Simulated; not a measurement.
Reactions of C₆H₁₅InO, SMILES `C[CH](C)[In]([OH])[CH](C)C`.

Calculated with an electronic-structure code (gas phase, PBE0-D4/def2-TZVP geometries, no zero-point term in ΔE). CCSD(T)/CBS is the MP2 limit (def2-TZVPP, def2-QZVPP) plus CCSD(T) − MP2 in def2-TZVPP, frozen cores. This one scheme is used for every species, atoms too. For atomizations the MP2-based limit and the directly extrapolated one differ by several kJ/mol either way, and by 10 to 25 for some Ge, Se and Sn compounds, so smaller differences from it don't rank the levels. Double bonds are as drawn, so ΔE can hold a change between cis and trans. Functionals use def2-TZVPP. No spin–orbit coupling; open shells (•) take unrestricted orbitals. Spin–orbit coupling would lower the free atoms: a little for C, O; strongly for In. def2 core potentials past Kr. For Ga, In, Mg outer-core shells are correlated without core-valence functions, so the limit isn't a true one: a few kJ/mol of doubt a bond, and 10 to 20 or more in all where bonds break to atoms. Scalar relativity is left out up to krypton. Each species was taken in one conformer, which may not be the lowest.

```json
{"reaction": "`C[CH](C)[In]([OH])[CH](C)C` + `C[N](C)[Ga]([F])[SH]` → `C[CH](C)[In]([CH](C)C)[N](C)C` + `[OH][Ga]([F])[SH]`", "B2PLYP (eV)": "0.17"}
{"reaction": "`C[CH](C)[In]([OH])[CH](C)C` + CH₃SH → `C[CH](C)[In]([OH])[SH]` + `CC(C)C`", "B2PLYP (eV)": "-1.57"}
{"reaction": "`C[CH](C)[In]([OH])[CH](C)C` → 6 C• + 15 H• + In• + O•", "B2PLYP (eV)": "88.86"}
{"reaction": "`C[CH](C)[In]([OH])[CH](C)C` + H₂S → `C[CH](C)[In]([OH])[SH]` + `CCC`", "B2PLYP (eV)": "-1.41"}
{"reaction": "`C[CH](C)[In]([OH])[CH](C)C` + H–F → `C[CH](C)[In]([F])[CH](C)C` + H₂O", "B2PLYP (eV)": "-0.52"}
{"reaction": "`C[CH](C)[In]([OH])[CH](C)C` + H₂ → `C[CH](C)[InH][CH](C)C` + H₂O", "B2PLYP (eV)": "0.38"}
{"reaction": "`C[CH](C)[In]([OH])[CH](C)C` + `F/C=C/Cl` → `C[CH](C)[In]([F])[CH](C)C` + `O/C=C\\Cl`", "B2PLYP (eV)": "-0.86"}
{"reaction": "`C[CH](C)[In]([OH])[CH](C)C` + `[OH][Mg][SH]` → `C[CH](C)[In]([OH])[SH]` + `C[CH](C)[Mg][OH]`", "B2PLYP (eV)": "0.43"}
{"reaction": "`C[CH](C)[In]([OH])[CH](C)C` + `CCC` → `C[CH](C)[In]([CH](C)C)[CH](C)C` + H₂O", "B2PLYP (eV)": "1.08"}
{"reaction": "`C[CH](C)[In]([OH])[CH](C)C` + `CNC` → `C[CH](C)[In]([CH](C)C)[N](C)C` + H₂O", "B2PLYP (eV)": "0.39"}
```

(1) Give the CCSD(T)/CBS values in the same order. (Estimate.)

Largest T1 diagnostic: 0.015, for In•.

## Answers

(1) Computed: 0.16, -1.53, 90.14, -1.31, -0.46, 0.38, -0.83, 0.48, 0.92, 0.24 eV.

Wall-clock times of runs on species here (2 to 31 atoms): PBE0-D4/def2-TZVPP single point (20 runs), 0.05 to 13 s each on 2 to 11 threads, plus one NVIDIA H100 GPU for 7 of the runs; MP2/def2-QZVPP single point (14 runs), 3.8 to 22 s each on 2 to 11 threads, plus one NVIDIA H100 GPU for 7 of the runs; PBE0-D4/def2-TZVP relaxation (20 runs), 0.15 s to 2 min each on 2 to 11 threads, plus one NVIDIA H100 GPU for 7 of the runs; PBE0-D4/def2-TZVP vibrational analysis (12 runs), 0.15 s to 2.5 min each on 2 to 4 threads. They ran on various AMD EPYC, Arm Neoverse and Intel Xeon processors (where recorded). Some hosts and some GPUs were shared with other jobs. The program was a development build.
